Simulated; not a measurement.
`N=[C]([SiH3])[GeH3]` + `N=C=O` → `O=C=[N][GeH3]` + `N=C[SiH3]`  (ligand exchange at a Ge–C bond)

Isolated molecules relaxed with PBE0-D4/def2-TZVP; ΔE leaves out vibrations. CCSD(T)/CBS adds triple-zeta CCSD(T) − MP2 to the extrapolated MP2 energy (def2 sets, frozen cores). This one scheme is used for every species. Functionals use def2-TZVPP. B3LYP here is the variant with VWN-RPA as its local correlation; programs differ in this. For Ge outer-core shells are correlated without core-valence functions, which leaves a few kJ/mol of doubt a bond. Scalar relativity is left out up to krypton. Each species was taken in one conformer, which may not be the lowest.

| level | ΔE (kJ/mol) | difference from CCSD(T)/CBS |
| --- | --- | --- |
| PBE-D4 | -42.1 | 13.5 |
| r2SCAN-D4 | -51.1 | 4.5 |
| PBE0-D4 | -51.8 | 3.8 |
| B3LYP-D4 | -54.9 | 0.7 |
| ωB97X-V | -60.9 | -5.3 |
| ωB97M-V | -57.4 | -1.8 |
| B2PLYP | -61.8 | -6.2 |
| PBE | -45.8 | 9.8 |
| r2SCAN | -52.1 | 3.5 |
| PBE0 | -55.2 | 0.4 |
| B3LYP | -60.9 | -5.3 |
| HF/def2-TZVPP | -90.0 | -34.4 |
| MP2/def2-TZVPP | -60.6 | -5.0 |
| SCS-MP2/def2-TZVPP | -66.5 | -10.9 |
| CCSD/def2-TZVPP | -63.7 | -8.1 |
| CCSD(T)/def2-TZVPP | -58.8 | -3.2 |
| HF/def2-QZVPP | -91.1 | -35.5 |
| MP2/def2-QZVPP | -59.2 | -3.6 |
| SCS-MP2/def2-QZVPP | -65.4 | -9.8 |
| HF/CBS(def2) | -91.2 | -35.6 |
| MP2/CBS(def2) | -57.4 | -1.8 |
| CCSD/CBS(def2) | -60.5 | -4.9 |
| CCSD(T)/CBS | -55.6 | 0 |

Largest T1 diagnostic among the species: 0.018.

From PBE to PBE0 (25 % exact exchange), in def2-TZVPP and without D4, ΔE moves by −9.4 kJ/mol. In def2-TZVPP, CCSD(T) changes the Hartree–Fock value by +31.3 kJ/mol (the triples alone add +4.9 kJ/mol) and MP2 changes it by +29.4 kJ/mol. The D4 term adds +6.0 kJ/mol with B3LYP and +3.3 kJ/mol with PBE0; it sums over pairs of atoms, weighted by their polarisabilities, and B3LYP, whose exchange is more repulsive, gets the larger term.

CCSD(T)/CBS has its own doubt, a few kJ/mol and more with outer-core shells, so smaller differences from it don't rank the levels.

Wall times of runs on species here (4 to 11 atoms): PBE-D4/def2-TZVPP single point (4 runs), 1.2 to 2.9 s each on 2 to 4 threads; B97M-V/def2-TZVPP single point (3 runs), 3.7 to 6 s each on 2 threads; CCSD(T)/def2-TZVPP single point (4 runs), 3.2 s to 1.9 min each on 2 to 4 threads, plus one NVIDIA H100 GPU for one of the runs; PBE0-D4/def2-TZVP vibrational analysis (3 runs), 16 to 85 s each on 2 threads. They ran on various AMD EPYC, Arm Neoverse and Intel Xeon processors (where recorded). Some hosts and some GPUs were shared with other jobs. The program was a development build.
